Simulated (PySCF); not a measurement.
Isomers of C6H14O2, from PBE0-D3(BJ)/def2-SVP geometry optimisation, gas phase (PySCF). One conformer each, no zero-point energy, no frequencies.

Question: Which isomer lies lowest at this level?
A. `[CH3:1][CH2:2][CH2:3][CH:4]([O:5][CH3:6])[O:7][CH3:8]` with C1–C2–C3–C4 179°, C2–C3–C4–O5 61°, C3–C4–O5–C6 176°, C3–C4–O7–C8 -82°: A = 2645, B = 1295, C = 970.3 MHz, dipole 1.75 D
B. `[OH:1][CH2:2][CH2:3][CH2:4][CH2:5][CH2:6][CH2:7][OH:8]` with H–O1–C2–C3 61°, O1–C2–C3–C4 179°, C2–C3–C4–C5 179°, C3–C4–C5–C6 -179°, C4–C5–C6–C7 180°: A = 12006, B = 480.6, C = 471.3 MHz, dipole 2.26 D
C. `[CH3:1][CH2:2][CH2:3][CH2:4][O:5][CH2:6][CH2:7][OH:8]` with C1–C2–C3–C4 179°, C2–C3–C4–O5 175°, C3–C4–O5–C6 73°, C4–O5–C6–C7 168°, O5–C6–C7–O8 -57° (2-butoxyethanol): A = 7677, B = 639.6, C = 612.7 MHz, dipole 2.60 D

Answer: B. That is `OCCCCCCO` (1,6-hexanediol), 3.1 kcal/mol below the next.

```json
{"SMILES": "OCCCCCCO", "mapped SMILES": "[OH:1][CH2:2][CH2:3][CH2:4][CH2:5][CH2:6][CH2:7][OH:8]", "E (Eh)": "-386.78541", "relative (kcal/mol)": "0.0", "relative (kJ/mol)": "0.0", "dipole (D)": "2.26"}
{"SMILES": "CCCCOCCO", "mapped SMILES": "[CH3:1][CH2:2][CH2:3][CH2:4][O:5][CH2:6][CH2:7][OH:8]", "E (Eh)": "-386.78053", "relative (kcal/mol)": "3.1", "relative (kJ/mol)": "12.8", "dipole (D)": "2.60"}
{"SMILES": "CCCC(OC)OC", "mapped SMILES": "[CH3:1][CH2:2][CH2:3][CH:4]([O:5][CH3:6])[O:7][CH3:8]", "E (Eh)": "-386.77654", "relative (kcal/mol)": "5.6", "relative (kJ/mol)": "23.3", "dipole (D)": "1.75"}
```

As drawn, the lowest has an O–H bond, which the highest lacks.

Timing: 3 timed runs behind this (PBE0-D3(BJ)/def2-SVP geometry optimisation; inputs of 22 atoms) took 80 s to 4.7 min of wall time each, on one thread (processor not recorded).
